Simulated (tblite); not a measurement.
Input of a run (GFN2-xTB geometry optimisation, gas phase (tblite 0.8.0)), started from a force field or distance geometry:
```
{"job": {"kind": "relax", "xc": "GFN2-xTB", "basis": "xTB"}, "charge": 0, "multiplicity": 2}
C     -1.853700    -1.233900     0.009400
C     -1.176400     0.055900    -0.333700
C     -0.551500     0.749300     0.875500
C      0.069500     1.998000     0.330200
O      0.461200     2.019400    -0.796800
S      0.751500    -0.290300     1.560800
C      2.063200    -0.547700     0.348200
O      1.294200     0.390100     2.819800
H     -1.114600    -2.067500     0.065700
H     -2.396300    -1.115800     0.993400
H     -2.608200    -1.545800    -0.751600
H     -0.319900    -0.209700    -0.986900
H     -1.801100     0.781700    -0.870100
H      0.168200     2.846000     0.995700
H      1.854300    -1.393700    -0.329000
H      2.974000    -0.816900     0.933700
H      2.178500     0.392900    -0.224900
```

Output (eV, eV/Å):
```
step      E/eV     max force
  0    -721.47104    4.168
  1    -721.91739    2.111
  2    -722.09205    1.498
  3    -722.19407    0.976
  4    -722.27325    0.823
  5    -722.35072    0.855
  6    -722.41719    0.666
  7    -722.48534    0.849
  8    -722.54800    0.686
  9    -722.60145    0.537
 10    -722.65077    0.536
 11    -722.69081    0.442
 12    -722.71594    0.368
 13    -722.73954    0.403
 14    -722.76461    0.459
 15    -722.78961    0.599
 16    -722.81730    0.442
 17    -722.84390    1.025
 18    -722.87826    0.606
 19    -722.92265    0.595
 20    -722.97010    0.469
 21    -722.98772    0.354
 22    -723.00223    0.646
 23    -723.00989    0.530
 24    -723.02021    0.302
 25    -723.03239    0.213
 26    -723.04191    0.244
 27    -723.05092    0.266
 28    -723.05822    0.242
 29    -723.07169    0.226
 30    -723.08305    0.183
 31    -723.08964    0.201
 32    -723.09365    0.194
 33    -723.09724    0.199
 34    -723.10041    0.130
 35    -723.10283    0.132
 36    -723.10438    0.106
 37    -723.10662    0.118
 38    -723.10922    0.141
 39    -723.11161    0.141
 40    -723.11335    0.137
 41    -723.11494    0.095
 42    -723.11678    0.141
 43    -723.11894    0.174
 44    -723.12107    0.098
 45    -723.12261    0.105
 46    -723.12379    0.098
 47    -723.12474    0.123
 48    -723.12595    0.128
 49    -723.12698    0.094
 50    -723.12792    0.070
 51    -723.12855    0.069
 52    -723.12897    0.051
 53    -723.12930    0.036
 54    -723.12971    0.047
 55    -723.13025    0.065
 56    -723.13090    0.083
 57    -723.13154    0.072
 58    -723.13214    0.068
 59    -723.13278    0.064
 60    -723.13346    0.072
 61    -723.13395    0.047
 62    -723.13419    0.030
 63    -723.13433    0.035
 64    -723.13455    0.040
 65    -723.13495    0.064
 66    -723.13563    0.075
 67    -723.13643    0.056
 68    -723.13707    0.052
 69    -723.13758    0.054
 70    -723.13815    0.073
 71    -723.13872    0.064
 72    -723.13919    0.043
 73    -723.13953    0.049
 74    -723.13985    0.049
 75    -723.14024    0.058
 76    -723.14077    0.053
 77    -723.14134    0.033
 78    -723.14167    0.047
 79    -723.14193    0.032
 80    -723.14223    0.039
 81    -723.14244    0.032
 82    -723.14254    0.023
 83    -723.14261    0.023
 84    -723.14267    0.018
 85    -723.14273    0.015
 86    -723.14278    0.014
 87    -723.14281    0.015
 88    -723.14287    0.016
 89    -723.14294    0.018
 90    -723.14303    0.019
 91    -723.14310    0.018
 92    -723.14314    0.016
 93    -723.14319    0.015
 94    -723.14325    0.018
 95    -723.14334    0.024
 96    -723.14342    0.020
 97    -723.14346    0.011
 98    -723.14348    0.011
 99    -723.14350    0.012
100    -723.14352    0.011
101    -723.14354    0.008
```

**Question.** Summarise the run.

**Answer.** The energy falls by 1.673 eV over 101 L-BFGS steps, the largest force on an atom goes from 4.17 to 0.008 eV/Å, and the atoms move by 0.526 Å rms after alignment. The bond that changes most is C3–C4 (ends: carbon bonded to 2 C and S; carbon bonded to C, O and H), which shortens by 0.078 Å. Bonds longer at the end by more than 0.005 Å: 4 of 16; shorter: 11. Among the angles that change most is C2–C3–C4, from 105.1° to 121.5°. Among the dihedrals that turn most is S6–C3–C4–H14, from -90° to 4°. The energy never rose by more than 1e-5 eV on the way. The first step brought 27 % of the lowering.

**Question.** What are the final bond lengths?

**Answer.** C1–C2 1.526 Å, C2–C3 1.481 Å, C3–C4 1.420 Å, C4=O5 1.225 Å, C3–S6 1.775 Å, S6–C7 1.865 Å, S6=O8 1.458 Å, C1–H9 1.087 Å, C1–H10 1.087 Å, C1–H11 1.087 Å, C2–H12 1.098 Å, C2–H13 1.095 Å, C4–H14 1.102 Å, C7–H15 1.083 Å, C7–H16 1.085 Å, C7–H17 1.084 Å. Numbering counts from 1 in the input's order; the species is `C([C]([S@](=O)C)C=O)C` [radical].

The run took 0.61 s on Arm Neoverse V2, one thread, no GPU, shared host.

Its GFN2-xTB frequencies are all real (lowest 42 cm⁻¹). 3 starts were optimised and ended at 0.00, 0.68 and 5.62 kcal/mol (GFN2-xTB); the lowest of these is shown.

One conformer stands for the species.

These are computed values.
